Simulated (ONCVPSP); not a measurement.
**LDA (Perdew-Wang 92) ONCV dataset for Ra, scalar-relativistic all-electron reference.**

Input for ONCVPSP 4.0.1:

```
# ATOM AND REFERENCE CONFIGURATION
# atsym  z   nc   nv     iexc    psfile
  Ra 88.00   14    2  -001012      upf
#
#   n    l    f
    1    0    2.00
    2    0    2.00
    2    1    6.00
    3    0    2.00
    3    1    6.00
    3    2   10.00
    4    0    2.00
    4    1    6.00
    4    2   10.00
    4    3   14.00
    5    0    2.00
    5    1    6.00
    5    2   10.00
    6    0    2.00
    6    1    6.00
    7    0    1.75
#
# PSEUDOPOTENTIAL AND OPTIMIZATION
# lmax
    2
#
#   l,   rc,      ep,       ncon, nbas, qcut
    0    3.00    0.00    3    6    2.60
    1    2.20    0.00    3    6    4.20
    2    2.50    0.10    4    7    3.30
#
# LOCAL POTENTIAL
# lloc, lpopt,  rc(5),   dvloc0
    4    5    2.10    0.00
#
# VANDERBILT-KLEINMAN-BYLANDER PROJECTORs
# l, nproj, debl
    0    1    0.80
    1    1    1.20
    2    2    1.70
#
# MODEL CORE CHARGE
# icmod, fcfact, rcfact
    1    0.50    0.00
#
# LOG DERIVATIVE ANALYSIS
# epsh1, epsh2, depsh
   -2.00    5.00    0.02
#
# OUTPUT GRID
# rlmax, drl
    6.00    0.01
#
# TEST CONFIGURATIONS
# ncnf
    4
# nvcnf
#   n    l    f
    2
    6    1    6.00
    7    0    2.00
#
    2
    6    1    6.00
    7    0    1.00
#
    2
    6    1    6.00
    7    0    0.00
#
    3
    6    1    6.00
    7    0    0.00
    7    1    2.00
#
```

Command:

```bash
oncvpsp.x < Ra.dat > Ra.out
```

Output (shortened: citation, most of the input echo, consistency checks and plot data are left out):

```
ONCVPSP  (Optimized Norm-Conservinng Vanderbilt PSeudopotential)
scalar-relativistic version 4.0.1

#   n    l    f        energy (Ha)
    1    0    2.00    -3.8280504E+03
    2    0    2.00    -7.0359290E+02
    2    1    6.00    -5.9279549E+02
    3    0    2.00    -1.7455248E+02
    3    1    6.00    -1.4344563E+02
    3    2   10.00    -1.1462831E+02
    4    0    2.00    -4.2829519E+01
    4    1    6.00    -3.2654354E+01
    4    2   10.00    -2.1807176E+01
    4    3   14.00    -1.0074573E+01
    5    0    2.00    -8.9632414E+00
    5    1    6.00    -5.9148387E+00
    5    2   10.00    -2.5944799E+00
    6    0    2.00    -1.3423143E+00
    6    1    6.00    -6.6248163E-01
    7    0    1.75    -1.6537629E-01

Reference configufation results
  iterations    23
  all-electron total energy (Ha)   -2.49614927D+04

Begin loop to  construct optimized pseudo wave functions
and semi-local pseudopoentials for all angular momenta

Calculating optimized projector #   1

 for l=   0

    Fraction of norm inside rc  0.126896
    Optimizing pswf for qcut=   2.61 a_B^-1,  ecut=   3.40 Ha
    Residual kinetic energy error=  4.47D-05 Ha
 ERROR pspot:  first pseudo wave function has node,          program will stop
 ERROR pspot: try changing psp parameters for this l
```

The run stopped because the optimised pseudo-wave of the first projector has a node, so the radial equation cannot be inverted for a potential.

The run took about 0.43 s on one core of a shared server CPU.
